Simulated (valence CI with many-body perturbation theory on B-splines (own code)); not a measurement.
## Questions on Cn LXXX

Level of theory: relativistic CI+MBPT: five valence electrons over a frozen Dirac-Fock core [Ar] 3d10, radial functions for each j: 9 s, 9 p, 8 d, 6 f, 3 g, 1 h, with the one-electron correlation potential Σ1, the two-electron term Σ2, the three-electron term Σ3, Breit, model QED; selected CI, second order for the rest, scaled by the run's own slope (own B-spline code, finite nucleus).

The last digits are not significant, and no measured levels were compared; by estimate large intervals hold to a few tenths of a per cent, small ones and those within an open d or f shell to about a per cent. Among the levels kept, up to 710 cm⁻¹ of a level comes from second order outside the variational space, and about a tenth of that is noise between levels of different J, which matters for small intervals. The start configuration was taken from a lighter ion of the sequence.

Levels are named by their leading jj configuration (3d3/2^4 stands for four electrons in 3d with j = 3/2), which in mixed levels can hold well under half, so a name can repeat and another be missing.

Rates and lifetimes use the calculated energies. Strong lines usually hold to 10 to 20 %, long lifetimes can be off by a factor of two.

Task: What is the ground level?

Result: (4s^2 4p1/2^2 4p3/2) J=3/2, composition 49 % 4s²4p³ ²P° + 28 % 4s²4p³ ²D° + 23 % 4s²4p³ ⁴S°, g = 1.324.

Task: Where does the other parity begin?

Result: At (4s^2 4p1/2^2 4d3/2) J=3/2, 21.97 Ry.

Task: Name the longest-lived excited levels whose lifetime is computed, and their main decay.

Result: (4s^2 4p1/2 4p3/2 4d5/2) J=9/2 at 103.97 Ry lives 474 ps, mostly by E2 to (4s^2 4p1/2^2 4d5/2) J=5/2; (4s^2 4p1/2 4p3/2^2) J=1/2 at 70.53 Ry lives 198 ps, mostly by M1 to (4s^2 4p1/2^2 4p3/2) J=3/2.

Task: How well does LS coupling describe the low levels?

Result: Among the lowest 20 levels the leading LS term, summed over configurations, holds 55 % on average. For single configurations the figures are 55 % in LS and 98 % in jj coupling. Terms mix most in the J = 5/2 level at 35.49 Ry, where the leading one holds 37 %.

Task: What is the ionisation energy?

Result: 6594.1 eV.

Task: Among levels below 112.62 Ry, which E1 lines absorb most strongly from the ground level?

Result: to (4s^2 4p1/2 4p3/2 4d3/2) J=5/2 at 0.9753 nm, f = 0.980; to (4s^2 4p1/2 4p3/2 4d3/2) J=3/2 at 0.9719 nm, f = 0.969; to (4s 4p1/2^2 4p3/2^2) J=3/2 at 1.050 nm, f = 0.419.

Task: What are the static dipole polarisabilities of the lowest levels?

Result: (4s^2 4p1/2^2 4p3/2) J=3/2 0.00303 (tensor 8.5e-05) bohr³, of which the core gives 0.000272.

Timing: the calculation behind this took 65 s of wall time on one thread of Arm Neoverse V1. The host was shared with other jobs, which can slow a run.
